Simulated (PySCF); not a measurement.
Several molecules and their computed UV-vis stick spectra, shuffled. Theory: TDDFT CAM-B3LYP/def2-SVPD, vertical, gas phase, core orbitals frozen in the response (PySCF 2.14.0, density-fitted response routines). Geometries: GFN2-xTB; one conformer of each isolated species. Triplets are in the Tamm–Dancoff approximation.

A. `C#CC[C@@H](C)C=C(F)F`
B. `N([SiH]1OCCO1)[SiH3]`
C. `C=CC/C=C\C(F)=C\F`
D. `COC(=O)[C@H]1OC[SiH2]1`
E. `C[Si@@](N)([SiH3])OC=O`

Lowest singlet levels (six at most, fewer where fewer were computed) with oscillator strengths:

1. 211 nm (f 0.002); 184 nm (f 0.030); 172 nm (f 0.033); 167 nm (f 0.003); 165 nm (f 0.025); 162 nm (f 0.028); T1 5.38 eV
2. 221 nm (f 0.011); 198 nm (f 0.001); 184 nm (f 0.023); 182 nm (f 0.027); 176 nm (f 0.080); 169 nm (f 0.050); T1 5.13 eV
3. 183 nm (f 0.011); 169 nm (f 0.001); 161 nm (f 0.003); 157 nm (f 0.012); 156 nm (f 0.013); 154 nm (f 0.054); T1 6.45 eV
4. 218 nm (f 0.771); 208 nm (f 0.002); 191 nm (f 0.049); 180 nm (f 0.012); 177 nm (f 0.040); 168 nm (f 0.019); T1 3.16 eV
5. 187 nm (f 0.000); 180 nm (f 0.004); 179 nm (f 0.004); 177 nm (f 0.013); 162 nm (f 0.209); 161 nm (f 0.021); T1 4.68 eV

**Question.** Match each spectrum to its molecule.

**Answer.** 1 = E, 2 = D, 3 = B, 4 = C, 5 = A.
- A: S1 at 6.64 eV, HOMO-1→LUMO+2 (22%), HOMO-1→LUMO+5 (19%), HOMO-1→LUMO+7 (11%); Löwdin shares by element: HOMO carbon 55% or more, fluorine 18% (atoms not listed hold the other 27%); LUMO carbon 37% or more, fluorine 8% or more (atoms not listed hold the other 56%); HOMO -8.83 and LUMO 1.08 eV.
- B: S1 at 6.77 eV, HOMO→LUMO (70%), HOMO-1→LUMO (10%), HOMO→LUMO+1 (10%); Löwdin shares by element: HOMO nitrogen 41%, oxygen 22%, silicon 8% or more (atoms not listed hold the other 29%); LUMO silicon 43%, hydrogen 17% or more (atoms not listed hold the other 40%); HOMO -9.09 and LUMO 0.96 eV.
- C: S1 at 5.70 eV, HOMO→LUMO (96%); Löwdin shares by element: HOMO carbon 74% or more (atoms not listed hold the other 26%); LUMO carbon 70% or more (atoms not listed hold the other 30%); HOMO -8.00 and LUMO 0.06 eV.
- D: S1 at 5.60 eV, HOMO→LUMO (42%), HOMO→LUMO+1 (25%); Löwdin shares by element: HOMO oxygen 60% or more, carbon 17% or more (atoms not listed hold the other 23%); LUMO silicon 38%, hydrogen 20% or more, carbon 8% or more (atoms not listed hold the other 34%); HOMO -8.85 and LUMO 0.30 eV.
- E: S1 at 5.88 eV, HOMO→LUMO+2 (25%), HOMO-2→LUMO+2 (15%), HOMO→LUMO+1 (14%); Löwdin shares by element: HOMO nitrogen 34%, silicon 21%, oxygen 18% or more (atoms not listed hold the other 27%); LUMO silicon 35%, hydrogen 20% or more (atoms not listed hold the other 45%); HOMO -9.19 and LUMO 0.84 eV.
A and B have S1 within 0.14 eV of each other; their strongest listed levels stand at 7.66 eV (f 0.209) and 8.05 eV (f 0.054).
C and D have S1 within 0.11 eV of each other; their strongest listed levels stand at 5.70 eV (f 0.771) and 7.05 eV (f 0.080).

Without π bonds the low states are Rydberg-like; a valence basis with one diffuse set may place them up to an eV too high.

Run times: 5 timed runs behind this (TDDFT CAM-B3LYP/def2-SVPD; inputs of 16 to 17 atoms) took 42 s to 2.5 min of wall time each (median 2 min), on one thread of Arm Neoverse N1 or Arm Neoverse V2. The hosts were shared, so the times are rough.
